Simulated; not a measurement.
Consider the hydrogenolysis of a C–C bond: `[SiH3]SCC=S` + H₂ → `CS[SiH3]` + `C=S`.

Gas-phase electronic energies from the program, PBE0-D4/def2-TZVP geometries. CBS: MP2 limit from def2 TZ/QZ plus the TZ coupled-cluster correction, frozen cores. This one scheme is used for every species. Functionals use def2-TZVPP. B3LYP here is the variant with VWN-RPA as its local correlation; programs differ in this. Each species was taken in one conformer, which may not be the lowest.

`[SiH3]SCC=S`:

Z-matrix (Å, degrees):
```
Si
S 1 2.142
H 1 1.484 2 103.0
H 1 1.484 2 110.0 3 -118.2
H 1 1.483 2 113.2 3 118.6
C 2 1.832 1 101.2 3 169.6
C 6 1.482 2 107.6 1 70.1
H 6 1.093 2 104.9 1 -171.1
H 6 1.089 2 110.5 1 -52.5
S 7 1.610 6 124.7 2 -107.8
H 7 1.092 6 114.7 2 69.0
```

H₂:

Cartesian coordinates in Å:
```
H -0.054 0.323 0.178
H 0.054 -0.323 -0.178
```

`CS[SiH3]`:

```xyz
9

C     0.824   -0.653   -1.103
S     0.004    0.956   -0.910
Si   -0.808    0.691    1.035
H     1.593   -0.795   -0.344
H     1.294   -0.651   -2.086
H     0.102   -1.469   -1.059
H    -1.529    1.945    1.362
H     0.266    0.441    2.034
H    -1.746   -0.464    1.071
```

`C=S`:

Z-matrix (Å, degrees):
```
C
S 1 1.599
H 1 1.090 2 122.2
H 1 1.090 2 122.2 3 -180.0
```

```csv
species,B3LYP energy (Eh)
`[SiH3]SCC=S`,-1165.81144
H₂,-1.18000
`CS[SiH3]`,-729.49789
`C=S`,-437.51083
```

Work out ΔE.

ΔE = (-729.49789) + (-437.51083) − (-1165.81144) − (-1.18000) = -0.01728 Eh = -0.47 eV. CCSD(T)/CBS gives -0.31 eV.

What do rigid-rotor, harmonic-oscillator terms from PBE0-D4/def2-TZVP frequencies (298.15 K, 1 bar) make of the CCSD(T)/CBS value? (Best estimate.)

The calculation gave: ΔZPE = +0.18 eV, ΔH = -0.16 eV, ΔS = 48 J/(mol·K), ΔG = -0.31 eV.

Largest T1 diagnostic among the species: 0.016.

From r2SCAN to r2SCAN0 (25 % exact exchange), in def2-TZVPP and without D4, ΔE moves by −0.07 eV. In def2-TZVPP, CCSD(T) changes the Hartree–Fock value by +0.33 eV (the triples alone add +0.09 eV) and MP2 changes it by +0.46 eV. Leaving LDA and LC-ωPBE aside and taking each functional with its dispersion term where it has one, the values, not all of them listed here, spread over 0.25 eV, from B2PLYP to revPBE-D4. LDA lies +0.20 eV from PBE without D4.

Wall times of runs on species here (2 to 11 atoms): revPBE-D4/def2-TZVPP single point (4 runs), 0.1 to 3.1 s each; PBE0-D4/def2-TZVPP single point (4 runs), 0.05 to 4.2 s each; PBE-D4/def2-TZVPP single point (4 runs), 0.1 to 3.2 s each; PBE0-D4/def2-TZVP relaxation (4 runs), 0.15 to 44 s each; CCSD(T)/def2-TZVPP single point (4 runs), 0.1 s to 2.9 min each; PBE0-D4/def2-TZVP vibrational analysis (4 runs), 0.15 s to 4 min each. They ran on 2 to 4 threads of Arm Neoverse V1 or Arm Neoverse V2 (where recorded). Some hosts were shared, and the program was a development build.
